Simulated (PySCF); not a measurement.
Match the calculated data to a structure.

All candidates are C5H16O2Si2.

* 13C NMR: chemical shifts (computed TMS as zero) by class: 72.8 (1 C), 35.6 (1 C), 27.3 (3 C) ppm [GIAO PBE0/pcSseg-1]
* NMR, other nuclei: isotropic shieldings of nuclei other than C and H, by class: 292 (1 O), 310 (1 O), 391 (1 Si), 395 (1 Si) ppm [GIAO PBE0/pcSseg-1]
* Rotational structure: rotational constants A, B, C: 2.615, 0.448, 0.423 GHz [GFN2-xTB]
* Dipole: 0.87 D [PBE0/pcSseg-1]
* 1H NMR: chemical shifts (computed TMS as zero) by class: 5.20 (3 H), 4.94 (2 H), 3.53 (2 H), 1.01 (9 H) ppm [GIAO PBE0/pcSseg-1]

Gas-phase values; electronic properties from PySCF, density fitting. Levels stand in brackets. Geometry: GFN2-xTB, one conformer, isolated molecule. GFN2-xTB frequencies show an imaginary mode (20i cm⁻¹), so this geometry is no minimum at that level. NMR values are class means; diastereotopic atoms form classes of their own.

Task: Which candidate is it?
A. `CC[C@@](C)(CO)[SiH2]O[SiH3]`
B. `CC[C@](CO)(O[SiH3])[SiH2]C`
C. `CC(C)(C)CO[SiH2]O[SiH3]`

Result: C. It is `CC(C)(C)CO[SiH2]O[SiH3]`. Numbering: `[CH3:1][C:2]([CH3:3])([CH3:4])[CH2:5][O:6][SiH2:7][O:8][SiH3:9]`. Its formula, C5H16O2Si2, gives 0 degrees of unsaturation, so no ring and no π bond. 5 carbons fall into 3 classes; from least to most shielded: sp3 carbon bound to oxygen [C5] (72.8 ppm), quaternary sp3 carbon [C2] (35.6 ppm), methyl carbon [C1/C3/C4] (27.3 ppm, 3 C). Hydrogen classes from least to most shielded: 3 H on an oxygen-bound silicon, Si9 (5.20 ppm), 2 H on an oxygen-bound silicon, Si7 (4.94 ppm), 2 H on an sp3 carbon bound to oxygen, C5 (3.53 ppm), 9 H on 3 methyl carbons, C1/C3/C4 (1.01 ppm, a mean of values up to 1.3 ppm apart in this geometry). The other shieldings belong to: 292 ppm, silyl ether oxygen [O6]; 310 ppm, siloxane oxygen [O8]; 391 ppm, oxygen-bound silicon [Si7]; 395 ppm, oxygen-bound silicon [Si9]. The optimised geometry has point group C1 and is an asymmetric top.

The others, at the same levels:
- `CC[C@@](C)(CO)[SiH2]O[SiH3]` fails: it has 5 carbon classes against 3; its computed 13C shifts are 77.2 (1 C), 34.5 (1 C), 32.3 (1 C), 19.5 (1 C), 12.6 (1 C) ppm, 1H shifts are 5.22 (1 H), 5.16 (1 H), 5.12 (3 H), 4.31 (1 H), 3.30 (1 H), 1.70 (1 H), 1.37 (3 H), 1.35 (1 H), 0.88 (3 H), 0.71 (1 H) ppm and rotational constant A is 1.785 GHz (against 2.615 GHz).
- `CC[C@](CO)(O[SiH3])[SiH2]C` fails: it has 5 carbon classes against 3; its computed 13C shifts are 77.4 (1 C), 66.9 (1 C), 30.1 (1 C), 12.1 (1 C), -12.1 (1 C) ppm, 1H shifts are 5.02 (3 H), 4.09 (1 H), 4.03 (1 H), 4.03 (1 H), 3.96 (1 H), 2.42 (1 H), 1.45 (1 H), 0.93 (1 H), 0.91 (3 H), 0.25 (3 H) ppm and rotational constant A is 1.214 GHz (against 2.615 GHz).

Each candidate is one conformer, not necessarily the lowest. Dipoles, sizes and rotational constants follow the conformer. The torsions of the flexible species, by atom-mapped SMILES:
- `[CH3:1][C:2]([CH3:3])([CH3:4])[CH2:5][O:6][SiH2:7][O:8][SiH3:9]`: C1–C2–C5–O6 -179°, C2–C5–O6–Si7 -155°, C5–O6–Si7–O8 175°, O6–Si7–O8–Si9 151°

The conformers of `CC[C@@](C)(CO)[SiH2]O[SiH3]` and `CC[C@](CO)(O[SiH3])[SiH2]C` aren't listed.

Timing: 3 timed runs behind this (PBE0/pcSseg-1 NMR shielding; inputs of 25 atoms) took 86 s to 2 min of wall time each, on one thread of Arm Neoverse N1 or Arm Neoverse V1. The hosts were shared with other jobs.
